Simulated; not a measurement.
Consider the cleavage of the Si–B bond: `B[SiH2]CS[SiH3]` + NH₃ → `N[SiH2]CS[SiH3]` + BH₃.

Isolated molecules relaxed with PBE0-D4/def2-TZVP; ΔE leaves out vibrations. CCSD(T)/CBS adds triple-zeta CCSD(T) − MP2 to the extrapolated MP2 energy (def2 sets, frozen cores). This one scheme is used for every species. Functionals use def2-TZVPP. Each species was taken in one conformer, which may not be the lowest.

Q: Is it downhill or uphill in electronic energy at CCSD(T)/CBS, and by how much? (Estimate.)

A: Computed: Downhill: ΔE = -0.74 eV.

Q: What do these levels give: PBE-D4, PBE0-D4, ωB97M-V, B2PLYP, PBE0, MP2/def2-TZVPP, SCS-MP2/def2-TZVPP, CCSD(T)/def2-TZVPP, HF/def2-QZVPP, MP2/def2-QZVPP, HF/CBS(def2), MP2/CBS(def2)? (An estimate is asked.)

A: The calculation gave: PBE-D4 -0.56, PBE0-D4 -0.63, ωB97M-V -0.78, B2PLYP -0.79, PBE0 -0.63, MP2/def2-TZVPP -0.84, SCS-MP2/def2-TZVPP -0.85, CCSD(T)/def2-TZVPP -0.74, HF/def2-QZVPP -0.94, MP2/def2-QZVPP -0.84, HF/CBS(def2) -0.94, MP2/CBS(def2) -0.84 eV.

Largest T1 diagnostic among the species: 0.012.

From PBE to PBE0 (25 % exact exchange), in def2-TZVPP and without D4, ΔE moves by −0.08 eV. In def2-TZVPP, CCSD(T) changes the Hartree–Fock value by +0.19 eV (the triples alone add +0.02 eV) and MP2 changes it by +0.09 eV.

Wall times of runs on species here: MP2/def2-QZVPP single point (2 runs), 3.6 to 30 s each. They ran on 2 to 4 threads of AMD EPYC 7R13 or Arm Neoverse V2, plus one NVIDIA H100 GPU for one of the runs. Shared hosts and GPUs; development build.
